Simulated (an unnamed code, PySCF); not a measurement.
This unnamed-code input computes a SVWN5/def2-TZVPD energy for TeCl₂ in its triplet state (the ground state is a closed-shell singlet), at a B3LYP-D3(BJ)/def2-TZVP geometry:

Unnamed-code input:
```yaml
crystal:
  periodic: [false, false, false]
  atoms:
    - {symbol: Te, position_ang: [0.04858700, 0.04996890, 0.70656379]}
    - {symbol: Cl, position_ang: [1.04656474, 1.24588258, -1.01826279]}
    - {symbol: Cl, position_ang: [-1.19518381, -1.39872865, -1.14299117]}
basis:
  gaussian:
    orbitals: def2-TZVPD
hamiltonian:
  xc: {name: SVWN5}
magnetization: {spin_polarized: true, initial_magnetization: 2}
output: {forces: true}
```

Write the same calculation for PySCF and say what it gives.


```python
from pyscf import gto, scf, dft

mol = gto.M(
    atom='''
    Te    0.04858700    0.04996890    0.70656379
    Cl    1.04656474    1.24588258   -1.01826279
    Cl   -1.19518381   -1.39872865   -1.14299117
    ''',
    basis='def2-tzvpd',
    ecp='def2-tzvp',
    charge=0,
    spin=2,
    verbose=4,
)

mf = dft.UKS(mol, xc='svwn').density_fit(auxbasis='def2-universal-jkfit')
mf.grids.level = 3
mf.conv_tol = 1e-9
mf.max_cycle = 100
mf.max_memory = 1500
mf.kernel()
if not mf.converged:
    mf = mf.newton()
    mf.kernel(mf.make_rdm1())
for _ in range(2):
    mo, _, stable, _ = mf.stability(return_status=True)
    if stable:
        break
    mf.kernel(mf.make_rdm1(mo, mf.mo_occ))
mf.analyze()
```
It gives -1185.10294 Eh, and the unnamed code -1185.10289 Eh, a difference of 0.05 mEh, from the treatment of integrals and grids.
